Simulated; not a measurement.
Intended: hydrogen selenide (H2Se), singlet, at a GFN2-xTB geometry, HF/cc-pVTZ run with an electronic-structure code.

Here is a job for the program.
Input:
```yaml
crystal:
  periodic: [false, false, false]
  atoms:
    - {symbol: Se, position_ang: [-0.00212195, 0.05573074, -0.00140146]}
    - {symbol: H, position_ang: [-0.99156528, -0.98670710, 0.01758038]}
    - {symbol: H, position_ang: [1.06371165, -0.90813823, 0.03006913]}
basis:
  gaussian:
    orbitals: cc-pVTZ
hamiltonian:
  xc: hf
magnetization: {spin_polarized: true, initial_magnetization: 2}
```

The log (banner, timings and long lists left out):

```
Functional definition: HF
614 factors; their error is unknown
mean field evaluation 1: about -65329.0012 eV, gradient 7.8e0 eV
mean field evaluation 2: about -65329.5223 eV, gradient 2.9e0 eV
mean field evaluation 4: about -65329.6133 eV, gradient 4.1e-1 eV
mean field evaluation 8: about -65331.0747 eV, gradient 5.2e-1 eV
mean field evaluation 16: about -65331.0753 eV, gradient 2.2e-5 eV
mean field evaluation 32: about -65330.1680 eV, gradient 4.6e0 eV
mean field evaluation 64: about -65330.7929 eV, gradient 1.6e0 eV
mean field -65331.07526876 eV, -2400.8727331335 hartree, gradient 5.0e-6 eV, S^2 2.021407; 3 other end points of the search recorded, 0 dependent functions left out
reference -65331.07526876 eV, -2400.8727331335 hartree; 19, 17 occupied and 52, 54 virtual orbitals, 614 factors
Total energy: -65331.07526876 eV, -2400.8727331335 hartree
```

Q: Find the mistake and give the fix.

A: 2 unpaired electrons were typed, another state of the same parity. The run ends without an error, but with the wrong result: -2400.87273 Eh against -2401.04836 Eh for the correct input (110.2 kcal/mol). Signs: <S^2> 2.02 in place of 0.00. Mend: 0.
```diff
   xc: hf
-magnetization: {spin_polarized: true, initial_magnetization: 2}
```
